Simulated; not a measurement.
Species: Pa9+. Configuration: [Kr] 4d10 4f14 5s2 5p5 5d10 6s2 6p3 (not the ground configuration).

All-electron calculation, scalar-relativistic Kohn-Sham, LDA (Slater exchange, Perdew-Wang correlation), spin-polarised, spherical densities, finite nucleus; open shells are filled with parallel spins first (spin-orbit coupling, left out, can overturn this in heavy ions); Fermi nuclear charge, rms radius 5.6995 fm. Program: a radial shooting solver on a logarithmic mesh with Libxc functionals.

Energy parts (eV):
part                       energy
total                  -738831.49
kinetic                 863792.52
electron-nucleus      -1855381.10
Hartree                 264837.93
exchange-correlation    -12080.84

Orbitals (lengths in bohr, moments of r in powers of bohr; <r^-3> diverges for s and p1/2; r(90%) holds 90 % of the orbital's charge):
orbital  occ.  eigenvalue (eV)  r(90%)      <r^2>  <r^-3>   <1/r>
1s up       1        -112942.0  0.0257  0.0002705       -   120.1
1s down     1        -112941.5  0.0257  0.0002705       -   120.1
2s up       1        -21143.38  0.0910   0.004045       -   28.31
2s down     1        -21143.11  0.0910   0.004045       -   28.31
2p up       3        -17673.59  0.0885   0.003593   45310   23.81
2p down     3        -17673.22  0.0885   0.003593   45310   23.81
3s up       1        -5418.876   0.221    0.02591       -   10.45
3s down     1        -5418.570   0.221    0.02591       -   10.45
3p up       3        -4452.361   0.231    0.02764   10940   9.178
3p down     3        -4452.029   0.231    0.02764   10940   9.178
3d up       5        -3595.109   0.217    0.02299    1229   8.529
3d down     5        -3594.792   0.217    0.02299    1229   8.529
4s up       1        -1469.271   0.466     0.1200       -   4.560
4s down     1        -1468.793   0.466     0.1199       -   4.560
4p up       3        -1152.953   0.506     0.1396    2864   4.024
4p down     3        -1152.440   0.506     0.1395    2864   4.024
4d up       5        -828.6838   0.539     0.1525   292.5   3.636
4d down     5        -828.1216   0.538     0.1524   292.7   3.637
4f up       7        -483.0945   0.561     0.1530   65.02   3.293
4f down     7        -482.5028   0.560     0.1528   65.09   3.294
5s up       1        -424.5983   0.954     0.5115       -   2.066
5s down     1        -423.0166   0.954     0.5111       -   2.066
5p up       3        -325.5665    1.08     0.6429   691.5   1.795
5p down     2        -323.9380    1.07     0.6420   692.0   1.796
5d up       5        -218.9773    1.27     0.8686   59.35   1.509
5d down     5        -217.2226    1.26     0.8639   59.55   1.512
6s up       1        -158.1299    1.90      2.071       -  0.9739
6s down     1        -155.1827    1.90      2.061       -  0.9796
6p up       3        -128.0576    2.17      2.690   171.9  0.8435
6p down     0        -124.8812    2.18      2.700   172.7  0.8441

The highest occupied level is 6p up at -128.06 eV. The spin density at the nucleus is -40.62 e/bohr^3 (1s -12.57, 2s 3.28, 3s 2.91, 4s -0.10, 5s -6.25, 6s -27.88). The electron density at the nucleus is 6.271e+06 e/bohr^3 (large components only). Spin moment in Bohr magnetons: 4.

Time and hardware: the run behind this took 0.37 s on one thread (processor not recorded).
